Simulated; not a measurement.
Results of a calculation; reference values are marked as such.
Species: Pa V. Configuration: [Rn] 5f1 (the NIST ground configuration). Code: a radial shooting solver on a logarithmic mesh with Libxc functionals. Model: Dirac Kohn-Sham, PBEsol, spin-unpolarised, spherical densities, point nucleus; open shells fill j = l - 1/2 first.

Normalised radial functions P(r) = r R(r) (large component), r in bohr:

```
   r/bohr * 6p3/2, o 5f7/2 (the largest magnitude, 0.895, reaches the edge; | marks zero, & curves that meet)
 0.001843                             &
 0.002498                             &
 0.003385                             &
 0.004551                             o*
 0.006168                             o*
  0.00836                             o*
  0.01133                             o *
  0.01535                             o  *
  0.02064                             o   *
  0.02798                             o    *
  0.03792                             o    *
  0.05139                             |o *
  0.06909                            *| o
  0.09364                       *     |   o
   0.1269                      *      |      o
    0.172                            *|          o
   0.2331                             |       *    o
   0.3134                             |        * o
   0.4247                           * | o
   0.5756               *   o         |
   0.7801       o           *         |
    1.049  o                          |       *
    1.421    o                        |                       *
    1.926            o                |                        *
    2.611                    o        |             *
    3.538                          o  |    *
    4.757                            o|*
    6.447                             &
```

6p3/2: eigenvalue -54.227 eV, 4 radial nodes at r = 0.0631, 0.177, 0.408, 0.930 bohr, <r> = 1.82 bohr, 90 % of the charge inside 2.59 bohr. 5f7/2 (empty): eigenvalue -37.356 eV, 1 radial node at r = 0.452 bohr, <r> = 1.40 bohr, 90 % of the charge inside 2.20 bohr.

Timing: the calculation behind this took 0.27 s of wall time on one thread (processor not recorded).
